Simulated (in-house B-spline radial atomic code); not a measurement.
A calculation on Hg III (Hg2+): its settings, and results tabulated from the run. Method: scalar-relativistic (X2C) AM05, spin-polarised, spherical fractional occupations, Fermi nucleus of rms radius 5.4648 fm. Calculated with an all-electron radial atomic-structure program (B-spline basis).

Command:
```bash
python run_scf.py task.json out
```
Settings (nuclear radius in fm, mass in u):
```
Z                80
configuration    [Xe] 4f14 5d10
hamiltonian      x2c
method           am05
spin_polarised   True
nucleus          fermi
rms_radius       5.4648
atomic_mass      201.97064
speed_of_light   137.035999084
```

Output (hartree, bohr):
```
 radial grid: 78 intervals, B-splines of order 8, outer radius 53.7037 bohr

 iter        energy (Eh)    residual
    1      -19612.711529    7.59e-01
    2      -19612.920506    1.93e-01
    3      -19613.671486    4.54e-02
    4      -19613.716107    1.16e-02
    5      -19613.713983    1.37e-02
    6      -19613.718449    2.40e-03
    7      -19613.718605    1.44e-04
    8      -19613.718606    2.69e-05
    9      -19613.718606    1.31e-06
   10      -19613.718606    7.35e-08

 total energy                    -19613.71861
 kinetic                           22629.9652
 electron-nucleus                 -49462.1227
 Hartree                            7584.8054
 exchange-correlation               -366.3665

 orbital      occ     eigenvalue          <r>       <r^2>       <1/r>       r_max
 1s up      1.000     -3042.7148    0.0157507 0.000350835     108.611    0.009237
 1s down    1.000     -3042.7148    0.0157507 0.000350835     108.611    0.009237
 2s up      1.000      -539.8251     0.069103  0.00571864     25.5478     0.05901
 2s down    1.000      -539.8251     0.069103  0.00571864     25.5478     0.05901
 2p up      3.000      -468.0430    0.0626511  0.00481682     20.6224     0.04839
 2p down    3.000      -468.0430    0.0626511  0.00481682     20.6224     0.04839
 3s up      1.000      -128.6513     0.180267   0.0373121     9.15622      0.1671
 3s down    1.000      -128.6513     0.180267   0.0373121     9.15622      0.1671
 3p up      3.000      -107.7865     0.181349   0.0382495     7.86025      0.1661
 3p down    3.000      -107.7865     0.181349   0.0382495     7.86025      0.1661
 3d up      5.000       -84.7755     0.165015    0.031888     7.26721      0.1354
 3d down    5.000       -84.7755     0.165015    0.031888     7.26721      0.1354
 4s up      1.000       -28.8075      0.39955    0.180407     3.82273      0.3765
 4s down    1.000       -28.8075      0.39955    0.180407     3.82273      0.3765
 4p up      3.000       -21.9199     0.424704    0.205223     3.32842      0.3956
 4p down    3.000       -21.9199     0.424704    0.205223     3.32842      0.3956
 4d up      5.000       -13.4740     0.449322    0.233359     2.95296      0.4034
 4d down    5.000       -13.4740     0.449322    0.233359     2.95296      0.4034
 5s up      1.000        -5.0322     0.902798    0.914719     1.54331      0.8288
 5s down    1.000        -5.0322     0.902798    0.914719     1.54331      0.8288
 5p up      3.000        -3.1650      1.03719     1.21643     1.29035      0.9269
 5p down    3.000        -3.1650      1.03719     1.21643     1.29035      0.9269
 4f up      7.000        -4.2292     0.482873    0.281491     2.53319      0.3662
 4f down    7.000        -4.2292     0.482873    0.281491     2.53319      0.3662
 5d up      5.000        -1.0571      1.44169      2.4308    0.910227       1.162
 5d down    5.000        -1.0571      1.44169      2.4308    0.910227       1.162
```


One-electron X2C: radii and densities carry no picture-change correction, so inner-shell <1/r> comes out high (for 1s by about 2 % at Z = 33, 5 % at 54, 10 % at 75, 30 % at 118) and <r> low.

Timing: the calculation behind this took 0.25 s (wall time) on one thread (processor not recorded).
